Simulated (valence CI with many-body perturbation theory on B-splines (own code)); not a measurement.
**Level structure of Fm⁸⁵⁺**

Calculated by relativistic CI+MBPT: five valence electrons over a frozen Dirac-Fock core [Ne], radial functions for each j: 11 s, 11 p, 10 d, 8 f, 5 g, 2 h, with the one-electron correlation potential Σ1, the two-electron term Σ2, the three-electron term Σ3, Breit, model QED; selected CI, second order for the rest, scaled by the run's own slope (own B-spline code, finite nucleus).

The last digits are not significant, and no measured levels were compared; by estimate large intervals hold to a few tenths of a per cent, small ones and those within an open d or f shell to about a per cent. Among the levels kept, up to 3500 cm⁻¹ of a level comes from second order outside the variational space, and about a tenth of that is noise between levels of different J, which matters for small intervals.

Levels 1 to 45 of 175, with energies above the lowest level, (3s^2 3p1/2^2 3p3/2) J=3/2. "Leading %" is the weight of the configuration and term that name the level; weights of strongly mixed levels are sums over their largest components and can fall short, so below about 35 % the name and the second component can differ from the true leading terms, or belong to a minority configuration. In the jj column 3d3/2^4 stands for four electrons in 3d with j = 3/2. Lifetimes count E1, E2, E3, M1 and M2 decay at the calculated energies, and are blank where another channel may lead or the interval is too uncertain; long ones can be off by a factor of two.

```tsv
No.	Configuration	Term	J	E (eV)	Leading %	Leading jj	Lifetime
1	3s2.3p3	2P°	3/2	0.0	49	3s^2 3p1/2^2 3p3/2 (100 %)	
2	3s2.3p2.3d	2D	3/2	340.2	43	3s^2 3p1/2^2 3d3/2 (100 %)	37.6 ps
3	3s2.3p2.3d	2D	5/2	686.1	37	3s^2 3p1/2^2 3d5/2 (100 %)	685 fs
4	3s2.3p3	4S°	3/2	1576.0	55	3s^2 3p1/2 3p3/2^2 (100 %)	29.0 ps
5	3s2.3p3	2D°	5/2	1591.3	100	3s^2 3p1/2 3p3/2^2 (100 %)	44.2 ps
6	3s2.3p3	2P°	1/2	1614.8	99	3s^2 3p1/2 3p3/2^2 (99 %)	47.6 ps
7	3s.3p4	4P	5/2	1866.7	63	3s 3p1/2^2 3p3/2^2 (92 %)	204 fs
8	3s.3p4	2P	3/2	1897.3	22	3s^2 3p1/2 3p3/2 3d3/2 (59 %)	198 fs
9	3s.3p4	2S	1/2	1908.7	39	3s 3p1/2^2 3p3/2^2 (59 %)	160 fs
10	3s2.3p2.3d	4F	5/2	1909.7	47	3s^2 3p1/2 3p3/2 3d3/2 (98 %)	27.9 ps
11	3s2.3p2.3d	4D	1/2	1917.3	59	3s^2 3p1/2 3p3/2 3d3/2 (81 %)	1.26 ps
12	3s2.3p2.3d	4D	3/2	1920.0	24	3s^2 3p1/2 3p3/2 3d3/2 (77 %)	180 fs
13	3s2.3p2.3d	2G	7/2	1926.2	57	3s^2 3p1/2 3p3/2 3d3/2 (100 %)	134 ps
14	3s2.3p2.3d	2D	5/2	1975.3	37	3s^2 3p1/2 3p3/2 3d3/2 (95 %)	20.1 fs
15	3s2.3p2.3d	2P	1/2	1997.2	32	3s^2 3p1/2 3p3/2 3d3/2 (79 %)	13.4 fs
16	3s2.3p2.3d	2D	3/2	2003.9	22	3s^2 3p1/2 3p3/2 3d3/2 (63 %)	8.92 fs
17	3s.3p3.3d	4D°	5/2	2202.1	28	3s 3p1/2^2 3p3/2 3d3/2 (97 %)	4.50 ps
18	3s.3p3.3d	4D°	3/2	2204.5	29	3s 3p1/2^2 3p3/2 3d3/2 (97 %)	951 fs
19	3s.3p3.3d	4P°	1/2	2209.4	47	3s 3p1/2^2 3p3/2 3d3/2 (99 %)	4.29 ps
20	3s.3p3.3d	2F°	7/2	2219.0	28	3s 3p1/2^2 3p3/2 3d3/2 (99 %)	5.03 ps
21	3s2.3p2.3d	4D	7/2	2235.3	48	3s^2 3p1/2 3p3/2 3d5/2 (100 %)	40.2 ps
22	3s.3p3.3d	2D°	3/2	2240.9	20	3s 3p1/2^2 3p3/2 3d3/2 (80 %)	158 fs
23	3s2.3p.3d2	4G°	5/2	2244.9	30	3s^2 3p1/2 3d3/2^2 (59 %)	237 fs
24	3s2.3p2.3d	2G	9/2	2252.5	65	3s^2 3p1/2 3p3/2 3d5/2 (100 %)	585 ps
25	3s2.3p2.3d	2P	3/2	2255.9	48	3s^2 3p1/2 3p3/2 3d5/2 (99 %)	803 fs
26	3s.3p3.3d	4D°	1/2	2260.7	36	3s 3p1/2^2 3p3/2 3d3/2 (79 %)	63.9 fs
27	3s2.3p2.3d	2F	5/2	2260.9	41	3s^2 3p1/2 3p3/2 3d5/2 (100 %)	954 fs
28	3s2.3p2.3d	4P	5/2	2283.3	41	3s^2 3p1/2 3p3/2 3d5/2 (98 %)	327 fs
29	3s2.3p.3d2	4G°	5/2	2284.4	20	3s 3p1/2^2 3p3/2 3d3/2 (61 %)	18.1 fs
30	3s2.3p2.3d	2F	7/2	2289.2	69	3s^2 3p1/2 3p3/2 3d5/2 (99 %)	397 fs
31	3s2.3p2.3d	2D	3/2	2302.6	59	3s^2 3p1/2 3p3/2 3d5/2 (100 %)	556 fs
32	3s2.3p2.3d	2P	1/2	2306.2	54	3s^2 3p1/2 3p3/2 3d5/2 (99 %)	429 fs
33	3s2.3p.3d2	2P°	1/2	2342.7	39	3s^2 3p1/2 3d3/2^2 (79 %)	14.0 fs
34	3s2.3p.3d2	2D°	3/2	2351.3	33	3s^2 3p1/2 3d3/2^2 (77 %)	9.05 fs
35	3s.3p3.3d	4F°	9/2	2525.2	51	3s 3p1/2^2 3p3/2 3d5/2 (99 %)	10.7 ps
36	3s.3p3.3d	2D°	5/2	2552.1	29	3s 3p1/2^2 3p3/2 3d5/2 (97 %)	222 fs
37	3s.3p2.3d2	4F	3/2	2553.7	44	3s 3p1/2^2 3d3/2^2 (99 %)	5.73 ps
38	3s.3p3.3d	4D°	7/2	2561.9	33	3s 3p1/2^2 3p3/2 3d5/2 (95 %)	443 fs
39	3s.3p3.3d	2D°	3/2	2568.5	35	3s 3p1/2^2 3p3/2 3d5/2 (93 %)	263 fs
40	3s.3p2.3d2	4F	5/2	2569.1	22	3s 3p1/2^2 3d3/2^2 (99 %)	4.66 ps
41	3s.3p3.3d	2F°	7/2	2580.9	24	3s 3p1/2^2 3p3/2 3d5/2 (78 %)	74.8 fs
42	3s2.3p.3d2	4F°	5/2	2595.7	23	3s^2 3p1/2 3d3/2 3d5/2 (64 %)	332 fs
43	3s2.3p.3d2	4G°	7/2	2598.6	46	3s^2 3p1/2 3d3/2 3d5/2 (92 %)	342 fs
44	3s.3p3.3d	2P°	1/2	2601.1	43	3s 3p1/2^2 3p3/2 3d5/2 (89 %)	543 fs
45	3s.3p2.3d2	4P	1/2	2601.7	42	3s 3p1/2^2 3d3/2^2 (99 %)	4.99 ps
```

The ionisation energy to 3s2.3p2 3P_0 of the next ion comes out as 12396 eV (NIST: 12390 ± 220 eV (theoretical)). All 175 levels together are meant to be complete up to 4374.1 eV.

The calculation behind this took 2.1 min on one thread of Intel Xeon Platinum 8488C (Sapphire Rapids). The host was shared, so the time is rough.
